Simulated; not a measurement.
The numbers below are computed, except where a source is named.
Question: The mean radii <r> (bohr) of the occupied orbitals of an atom or ion are listed with their occupations. Code: a radial shooting solver on a logarithmic mesh with Libxc functionals. Model: scalar-relativistic Kohn-Sham, r2SCAN, spin-polarised, spherical densities, finite nucleus; meta-GGA in the generalised Kohn-Sham scheme; Fermi nuclear charge, rms radius of each element as measured or else 0.836 A^(1/3) + 0.57 fm.

| orbital | occ. | <r> |
|---|---|---|
| 1s | 2 | 0.01554 |
| 2s | 2 | 0.06537 |
| 2p | 6 | 0.05967 |
| 3s | 2 | 0.1685 |
| 3p | 6 | 0.1709 |
| 3d | 10 | 0.1550 |
| 4s | 2 | 0.3692 |
| 4p | 6 | 0.3937 |
| 4d | 10 | 0.4115 |
| 4f | 14 | 0.4205 |
| 5s | 2 | 0.7708 |
| 5p | 6 | 0.8440 |

Name the element and its charge. Open shells, if any, are filled with parallel spins first.

Answer: Z = 84, polonium, charge +16: Po16+ in [Xe] 4f14. The 1s radius gives Z: for a bare nucleus <r> = (2 gamma + 1)/(2Z) with gamma = sqrt(1 - (Z/c)^2), 0.01536 bohr for Z = 84, and screening makes it slightly larger (0.01554 here). The occupations add up to 68, and the charge is Z minus that.

The run behind this took 0.26 s of wall time on one thread (processor not recorded).
